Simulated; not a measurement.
Consider the substitution at a C–Si bond: `CC(F)[SiH2]N` + `C#CO` → `C#COC(C)F` + `N[SiH3]`.

Computed with an electronic-structure code on PBE0-D4/def2-TZVP structures; ΔE is electronic, products minus reactants. CBS: MP2 limit from def2 TZ/QZ plus the TZ coupled-cluster correction, frozen cores. This one scheme is used for every species. DFT in def2-TZVPP. One conformer a species, not always the lowest.

`CC(F)[SiH2]N`:

```xyz
13

C    -1.077    0.883    0.965
C     0.329    0.336    0.957
F     0.583   -0.293    2.187
Si    0.662   -0.941   -0.409
N     0.372   -0.254   -1.958
H    -1.813    0.079    1.062
H    -1.271    1.420    0.033
H    -1.220    1.580    1.795
H     1.047    1.161    0.874
H     2.090   -1.347   -0.372
H    -0.213   -2.110   -0.108
H     1.066   -0.329   -2.681
H    -0.555   -0.184   -2.344
```

`C#CO`:

```xyz
5

C    -0.199   -1.087   -0.127
C    -0.104    0.106   -0.092
O    -0.060    1.406   -0.104
H    -0.279   -2.146   -0.153
H     0.643    1.721    0.476
```

`C#COC(C)F`:

Cartesian coordinates in Å:
```
C -0.132 0.477 -2.530
C -0.638 0.261 -1.465
O -1.199 0.040 -0.322
C -0.372 -0.647 0.628
C 0.616 0.283 1.261
F -1.243 -1.119 1.549
H 0.296 0.669 -3.484
H 0.091 -1.497 0.117
H 1.220 -0.261 1.988
H 0.086 1.093 1.763
H 1.274 0.700 0.496
```

`N[SiH3]`:

```xyz
7

N     0.961   -0.429   -0.175
Si   -0.633    0.173    0.058
H     1.490   -0.758    0.617
H     1.567    0.014   -0.848
H    -1.379   -0.816    0.879
H    -0.740    1.494    0.748
H    -1.265    0.321   -1.279
```

```
        level  ΔE (kcal/mol)
       PBE-D4            5.9
    r2SCAN-D4            4.5
       B2PLYP            4.5
HF/def2-TZVPP            1.6
```

What does CCSD(T)/CBS give? (An estimate is asked.)

The calculation gave: +5.8 kcal/mol. The listed levels differ from it by 0.1, -1.3, -1.3, -4.2 kcal/mol.

Largest T1 diagnostic among the species: 0.013.

In def2-TZVPP, CCSD(T) changes the Hartree–Fock value by +2.8 kcal/mol (the triples alone add −0.1 kcal/mol) and MP2 changes it by +3.2 kcal/mol. The D4 term adds +0.8 kcal/mol with B3LYP and +0.4 kcal/mol with PBE0; it sums over pairs of atoms, weighted by their polarisabilities, and B3LYP, whose exchange is more repulsive, gets the larger term.

B3LYP here is the variant with VWN-RPA as its local correlation; programs differ in this.

CCSD(T)/CBS has its own doubt, a few kJ/mol and more with outer-core shells, so smaller differences from it don't rank the levels.

Wall-clock times of runs on species here (5 to 13 atoms): PBE-D4/def2-TZVPP single point (4 runs), 0.5 to 3 s each; PBE0-D4/def2-TZVPP single point (4 runs), 0.45 to 3.5 s each; r2SCAN-D4/def2-TZVPP single point (4 runs), 1 to 6 s each; PBE0-D4/def2-TZVP vibrational analysis (2 runs), 10 to 15 s each; PBE0-D4/def2-TZVP relaxation (4 runs), 3.5 to 52 s each; CCSD(T)/def2-TZVPP single point (4 runs), 2.7 s to 4.6 min each. They ran on 4 threads of Arm Neoverse V1 or Arm Neoverse V2. The hosts were shared, so the times are rough. The program was a development build.
